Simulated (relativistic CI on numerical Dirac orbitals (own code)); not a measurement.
**Radial parameters of Th66+**

Computed by Dirac-Coulomb-Breit CI, separate exchange-only KLI orbitals for each configuration, model QED (radiative potential, 1s self-energy scaled to tabulated hydrogen-like ionisation energies), unscaled Slater integrals (own radial code, finite nucleus).

Slater integrals F^k, G^k are unscaled and averaged over j, outside the closed core [Ne]; ζ comes from projecting the Hamiltonian with its Breit term on Σ l·s of the shell.

- 3s2 3p6 3d6: F^2(3d,3d) = 762350, F^4(3d,3d) = 492480, ζ(3d) = 575290 cm⁻¹; <r>(3d) = 0.134, <r^2>(3d) = 0.02079 (bohr units).
- 3s2 3p5 3d7: ζ(3p) = 4.5972e+06, F^2(3d,3d) = 761570, F^4(3d,3d) = 491950, F^2(3p,3d) = 661580, G^1(3p,3d) = 703310, G^3(3p,3d) = 468810, ζ(3d) = 571890 cm⁻¹; <r>(3p) = 0.1479, <r^2>(3p) = 0.0255, <r>(3d) = 0.1341, <r^2>(3d) = 0.02083 (bohr units).
- 3s2 3p4 3d8: F^2(3p,3p) = 652210, ζ(3p) = 4.5959e+06, F^2(3d,3d) = 760770, F^4(3d,3d) = 491400, F^2(3p,3d) = 661220, G^1(3p,3d) = 703350, G^3(3p,3d) = 468720, ζ(3d) = 568510 cm⁻¹; <r>(3p) = 0.148, <r^2>(3p) = 0.02552, <r>(3d) = 0.1342, <r^2>(3d) = 0.02087 (bohr units).

(1) Give the Racah parameters of the d shell in 3s2 3p6 3d6.

Averages of the first 10 configurations, taken without configuration mixing, which lowers the lowest level and can move excited configurations by several eV; other configurations of the list can lie among them:

```tsv
Configuration	Parity	States	Average energy above the lowest level (eV)
3s2 3p6 3d6	even	210	298.1
3s2 3p5 3d7	odd	720	1137.9
3s2 3p4 3d8	even	675	1988.4
3s 3p6 3d7	even	240	2030.2
3p6 3d8	even	45	3776.7
3s 3p5 3d8	odd	540	2867.8
3s2 3p6 3d5 4s	even	504	3194.3
3s2 3p6 3d5 4p	odd	1512	3535.6
3s2 3p4 3d7 4s	even	3600	4860.3
3s2 3p6 3d5 4d	even	2520	3862.3
```

Answers

(1) B = F²/49 − 5F⁴/441 = 9975 cm⁻¹ and C = 35F⁴/441 = 39086 cm⁻¹.

The run behind this took 1.6 s of wall time on one thread (processor not recorded).
